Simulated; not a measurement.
Reactions of AlBrH4OSSi, SMILES `[SiH3][O][Al]([SH])[Br]`.

Computed with an electronic-structure code on PBE0-D4/def2-TZVP structures; ΔE is electronic, products minus reactants. CCSD(T)/CBS adds triple-zeta CCSD(T) − MP2 to the extrapolated MP2 energy (def2 sets, frozen cores). This one scheme is used for every species. Functionals use def2-TZVPP. For Br outer-core shells are correlated without core-valence functions, which leaves a few kJ/mol of doubt a bond. Scalar relativity is left out up to krypton. One conformer a species, not always the lowest.

```json
{"reaction": "`[SiH3][O][Al]([SH])[Br]` + HCl → `[SiH3][O][Al]([SH])[Cl]` + HBr", "LDA (SPW92) (kJ/mol)": "-1", "HF/CBS(def2) (kJ/mol)": "-1"}
{"reaction": "`[SiH3][O][Al]([SH])[Br]` + H₂ → `[SH][AlH][Br]` + `O[SiH3]`", "LDA (SPW92) (kJ/mol)": "123", "HF/CBS(def2) (kJ/mol)": "133"}
{"reaction": "`[SiH3][O][Al]([SH])[Br]` + H₂O → `[OH][Al]([SH])[O][SiH3]` + HBr", "LDA (SPW92) (kJ/mol)": "22", "HF/CBS(def2) (kJ/mol)": "26"}
{"reaction": "`[SiH3][O][Al]([SH])[Br]` + H₂S → `[SH][Al]([SH])[Br]` + `O[SiH3]`", "LDA (SPW92) (kJ/mol)": "37", "HF/CBS(def2) (kJ/mol)": "65"}
{"reaction": "`[SiH3][O][Al]([SH])[Br]` + H₂ → `[SiH3][O][AlH][Br]` + H₂S", "LDA (SPW92) (kJ/mol)": "88", "HF/CBS(def2) (kJ/mol)": "71"}
{"reaction": "`[SiH3][O][Al]([SH])[Br]` + H₂S → `[SiH3][O][Al]([SH])[SH]` + HBr", "LDA (SPW92) (kJ/mol)": "42", "HF/CBS(def2) (kJ/mol)": "60"}
{"reaction": "`[SiH3][O][Al]([SH])[Br]` + `CB[SiH3]` → `[SiH3][O][AlH][Br]` + `CB([SiH3])S`", "LDA (SPW92) (kJ/mol)": "-10", "HF/CBS(def2) (kJ/mol)": "23"}
{"reaction": "`[SiH3][O][Al]([SH])[Br]` + H–F → `[F][Al]([SH])[O][SiH3]` + HBr", "LDA (SPW92) (kJ/mol)": "-21", "HF/CBS(def2) (kJ/mol)": "-28"}
{"reaction": "`[SiH3][O][Al]([SH])[Br]` + HCl → `[SiH3][O][Al]([Cl])[Br]` + H₂S", "LDA (SPW92) (kJ/mol)": "-37", "HF/CBS(def2) (kJ/mol)": "-57"}
{"reaction": "`[SiH3][O][Al]([SH])[Br]` + H–F → `[F][Al]([SH])[Br]` + `O[SiH3]`", "LDA (SPW92) (kJ/mol)": "-24", "HF/CBS(def2) (kJ/mol)": "-21"}
```

Question: Give the CCSD(T)/CBS values in the same order. (Best estimate.)

Answer: the program gave: 1, 139, 31, 48, 93, 51, 7, -17, -44, -18 kJ/mol.

Largest T1 diagnostic: 0.014, for `CB([SiH3])S`.

Wall times of runs on species here (2 to 11 atoms): PBE0-D4/def2-TZVPP single point (19 runs), 0.05 to 30 s each on 2 to 4 threads; PBE0-D4/def2-TZVP relaxation (19 runs), 0.15 s to 6.1 min each on 2 to 4 threads; CCSD(T)/def2-TZVPP single point (19 runs), 0.1 s to 5.2 min each on 2 to 4 threads, plus one NVIDIA H100 GPU for one of the runs; PBE0-D4/def2-TZVP vibrational analysis (18 runs), 0.15 s to 3 min each on 2 to 4 threads. They ran on various AMD EPYC, Arm Neoverse and Intel Xeon processors (where recorded). Some hosts and some GPUs were shared, so the times are rough. The program was a development build.
